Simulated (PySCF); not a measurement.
# How methods differ on the ionisation energy of Ds⁷⁹⁺

Ds⁷⁹⁺ [Ar] 3d10 4s2 4p1 (2P) → Ds⁸⁰⁺ [Ar] 3d10 4s2 (1S), as a difference of total energies. Calculation: PySCF 2.14, in an even-tempered Gaussian basis (17 s from 15 bohr⁻², ratio 2.5; 11 p from 20 bohr⁻², ratio 2.5; 7 d from 36 bohr⁻², ratio 2.5; 4 f from 91 bohr⁻², ratio 2.7; 4 g from 140 bohr⁻², ratio 2.7); no relativity, point nucleus. Correlated levels: outer shells: [Ne] frozen; virtual orbitals above 40 to 60 times the deepest correlated orbital energy dropped. The calculations carry no spin-orbit coupling.

```csv
method,ionisation energy (eV)
UHF,6253.2
LDA,6258.5
PBE,6257.8
PBE0,6257.0
r2SCAN,6256.1
M06-L,6254.7
r2SCAN0,6255.8
MP2 (outer shells),6254.2
SCS-MP2 (outer shells),6253.9
```

A first-order spin-orbit estimate (lowest level to lowest level, LS coupling) adds 220.1 eV.

The gap to the reference is mostly relativistic.

First order in ζ underestimates the shift of j = l − 1/2 levels at high Z.

For comparison: 7350 ± 140 eV (theoretical estimate listed by NIST; NIST Atomic Spectra Database, ionization energies).
